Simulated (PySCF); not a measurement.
C2H3Cl3F2Si2, SMILES F[SiH](F)/C=C/[Si](Cl)(Cl)Cl. Heavy atoms are numbered as in [SiH:1]([F:2])([F:3])/[CH:4]=[CH:5]/[Si:6]([Cl:7])([Cl:8])[Cl:9]. Hydrogens are named by the atom that carries them.

Geometry optimised at r2SCAN-D4/def2-SVP. The structure was generated by enumeration; whether it is a known compound was not checked. The values are those of a single conformer.

These are PBE/def2-SVP (PySCF) values and carry that method's errors.

ESP charges are fitted to the potential on shells at 1.4 to 2.0 van der Waals radii. Atomic charges (e), one atom of each kind:

```
atom         IAO  meta-Löwdin  ESP fit  Mulliken
---------  -----  -----------  -------  --------
Si1 (SiH)   1.39         1.20     0.71      0.82
F2         -0.49        -0.44    -0.26     -0.29
C4 (CH)    -0.42        -0.32    -0.28     -0.21
C5 (CH)    -0.40        -0.30    -0.06     -0.17
Si6         1.00         0.85     0.03      0.62
Cl7        -0.26        -0.22    -0.03     -0.17
H on Si1   -0.15        -0.12    -0.10     -0.09
H on C4     0.16         0.12     0.14      0.05
H on C5     0.17         0.13     0.15      0.07
```

Computed Mayer and Wiberg (Löwdin basis) orders of the bonds:
```tsv
bond	Mayer	Wiberg
Si1–F2	1.10	1.32
Si1–F3	1.14	1.34
Si1–C4	0.92	1.00
C4–C5	1.88	1.95
C5–Si6	0.96	1.01
Si6–Cl7	1.16	1.36
Si6–Cl8	1.15	1.36
Si6–Cl9	1.13	1.34
```
